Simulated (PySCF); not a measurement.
Species: C9H16O.
Cartesian coordinates in Å at the PBE0-D3(BJ)/def2-SVP level; atoms count from 1:
```
atom  x, y, z in Å
C1     3.5421   -0.2246   -0.1353
C2     2.0731   -0.4264   -0.4706
C3     1.1439    0.3474    0.4540
C4    -0.3241    0.1696    0.1483
C5    -0.8959   -1.2525    0.3407
C6    -2.3788   -0.9510    0.6478
C7    -2.3863    0.5828    0.5579
C8    -2.2947    1.0174   -0.9128
C9    -0.8115    0.7099   -1.2143
O10   -1.1097    0.9315    1.0655
H11    3.7653   -0.5532    0.8924
H12    3.8248    0.8379   -0.2072
H13    4.1962   -0.7905   -0.8156
H14    1.8887   -0.1230   -1.5157
H15    1.8287   -1.5017   -0.4227
H16    1.3131    0.0424    1.5010
H17    1.3741    1.4255    0.4050
H18   -0.7529   -1.8877   -0.5452
H19   -0.3990   -1.7436    1.1906
H20   -2.6530   -1.2768    1.6612
H21   -3.0802   -1.4199   -0.0576
H22   -3.1706    1.0804    1.1435
H23   -2.9986    0.4738   -1.5596
H24   -2.5099    2.0911   -1.0092
H25   -0.6721   -0.0139   -2.0298
H26   -0.2548    1.6224   -1.4749
```

Level of theory: PBE0-D3(BJ)/def2-SVP geometry optimisation, gas phase (PySCF 2.14.0).

Take the most abundant isotopes and a rigid rotor. The values belong to one conformer with, in the numbering `[CH3:1][CH2:2][CH2:3][C@:4]12[CH2:5][CH2:6][C@H:7]([CH2:8][CH2:9]1)[O:10]2`, C1–C2–C3–C4 180°, C2–C3–C4–C5 65°.

**Question.** Give the principal moments of inertia and the rotational constants in cm⁻¹.

**Answer.** Ia = 171.69, Ib = 615.66, Ic = 653.43 u·Å²; 505379 MHz·u·Å²/I gives 2944, 820.9 and 773.4 MHz, that is A = 0.09818, B = 0.02738, C = 0.02580 cm⁻¹.

**Question.** What kind of rotor is it?

**Answer.** A near-prolate asymmetric top; Ray's κ = -0.956.

**Question.** What does the inertial defect say?

**Answer.** Not planar: Δ = Ic − Ia − Ib = -133.92 u·Å². For a rigid frame Δ = −2 Σ m c², so Σ m c² = 66.96 u·Å² lies off the ab plane: 18.36 from hydrogen and 48.60 from heavier atoms. The atom farthest from that plane is 1.73 Å away.

**Question.** Give the other two planar moments, Paa and Pbb, and the rms extents of the mass along the axes.

**Answer.** Paa = Σ m a² = (Ib + Ic − Ia)/2 = 548.70 and Pbb = Σ m b² = (Ia + Ic − Ib)/2 = 104.73 u·Å². With the mass M = 140.12 u, the rms extents √(P/M) along a, b and c are 1.98, 0.86, 0.69 Å.

**Question.** Which types of transition are allowed, and where do some lines up to J = 5 fall?

**Answer.** The dipole components are |μa| = 0.09 D, |μb| = 0.00 D, |μc| = 1.42 D; the mirror of this Cs structure is the ac plane, so μb vanishes by symmetry and there are no b-type lines. Intensities carry the squares of the components, which stand as 0.00 : 1.00 (a : c). Some lines, for components of 0.1 D or more:

```csv
type,branch,"J(Ka,Kc)",MHz,lower level (cm⁻¹)
c,Q,"4(1,4) ← 4(0,4)",1919,0.531
c,Q,"3(1,3) ← 3(0,3)",2007,0.319
c,Q,"5(2,4) ← 5(1,4)",6087,0.881
c,Q,"4(2,3) ← 4(1,3)",6203,0.611
c,Q,"3(2,2) ← 3(1,2)",6297,0.395
c,R,"3(1,2) ← 2(0,2)",7072,0.160
c,R,"2(2,1) ← 1(1,1)",9651,0.124
c,Q,"5(3,3) ← 5(2,3)",10711,1.085
c,R,"3(2,1) ← 2(1,1)",11155,0.234
c,R,"4(2,2) ← 3(1,2)",12686,0.395
c,R,"4(2,3) ← 3(1,3)",12958,0.386
c,R,"5(2,3) ← 4(1,3)",14200,0.611
c,R,"5(2,4) ← 4(1,4)",14647,0.595
c,Q,"4(4,1) ← 4(3,1)",15023,1.176
c,R,"4(3,1) ← 3(2,1)",17107,0.606
c,R,"5(3,3) ← 4(2,3)",18709,0.818
c,Q,"5(5,1) ← 5(4,1)",19316,1.943
c,R,"4(4,0) ← 3(3,0)",21402,0.963
c,R,"5(4,1) ← 4(3,1)",22996,1.176
c,R,"5(5,0) ← 4(4,0)",27289,1.677
c,R,"5(5,1) ← 4(4,1)",27289,1.677
```

**Question.** Estimate the classical rotational partition function at 10 K, 25 K and 500 K.

**Answer.** Point group Cs, symmetry number σ = 1; q = (√π/σ)·√((kT/h)³/(ABC)), k/h = 20836.6 MHz/K: 3900 at 10 K, 15400 at 25 K, 1380000 at 500 K.

PBE0-D3(BJ)/def2-SVP frequencies: not computed here. Zero-point vibration and centrifugal distortion are left out. A rigid rotor knows nothing of internal rotation, which can split or shift real lines.

The run took about 2.3 min of CPU time (one thread, shared machine). That covers the optimisation of the geometry.
